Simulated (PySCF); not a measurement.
Compound: C₄H₁₁As.
Cartesian coordinates in Å at the PBE0-D3(BJ)/def2-SVP level; atoms count from 1:
```
atom  x, y, z in Å
C1    -2.161    0.156    0.580
C2    -1.171   -0.165   -0.530
C3    -0.069   -1.138   -0.125
As4    1.102   -0.457    1.326
C5     2.095    0.864    0.254
H6    -2.650   -0.759    0.952
H7    -2.950    0.838    0.229
H8    -1.667    0.632    1.442
H9    -0.720    0.769   -0.908
H10   -1.716   -0.593   -1.390
H11    0.562   -1.392   -0.990
H12   -0.508   -2.080    0.245
H13    2.135   -1.571    1.168
H14    2.381    0.470   -0.732
H15    1.470    1.759    0.117
H16    3.001    1.166    0.799
```

Computed, not measured: core-valence-separated Tamm–Dancoff BHandHLYP/aug-pcX-1 (pcseg-1 on H, def2-SVPD on As) in PySCF, non-relativistic, gas phase, PBE0-D3(BJ)/def2-SVP geometry. BHandHLYP without relativity tends to put these K edges a few eV too low, so spacings mean more than positions.

The lowest roots of each edge with f over 0.003 (five at most, numbered afresh; weaker and dark ones are left out), with transition dipoles (au) in the frame of the coordinates:

| root | edge | E (eV) | f | μx | μy | μz |
| --- | --- | --- | --- | --- | --- | --- |
| 1 | C | 285.19 | 0.0138 | 0.0240 | 0.0260 | -0.0267 |
| 2 | C | 285.29 | 0.0083 | 0.0269 | -0.0100 | -0.0192 |
| 3 | C | 285.29 | 0.0359 | -0.0422 | -0.0152 | -0.0558 |
| 4 | C | 285.53 | 0.0133 | 0.0073 | -0.0115 | 0.0415 |
| 5 | C | 285.63 | 0.0229 | 0.0002 | -0.0447 | -0.0357 |

Molecules are fixed in this frame and the field points along y. What effective strengths 3 f cos²θ do the roots have (θ between field and μ)?

root 1 (C5): 0.014, root 2 (C1): 0.002, root 3 (C3): 0.005, root 4 (C2): 0.003, root 5 (C3): 0.042. Root 5 is the strongest. Averaged over all orientations cos²θ is 1/3, which gives f back.

 Relativistic effects, spin–orbit coupling among them, are left out although an element past zinc is present.

One conformer stands for the species.

Timing: the PySCF run behind this (16 atoms in its input) took 24 s on one thread (processor not recorded).
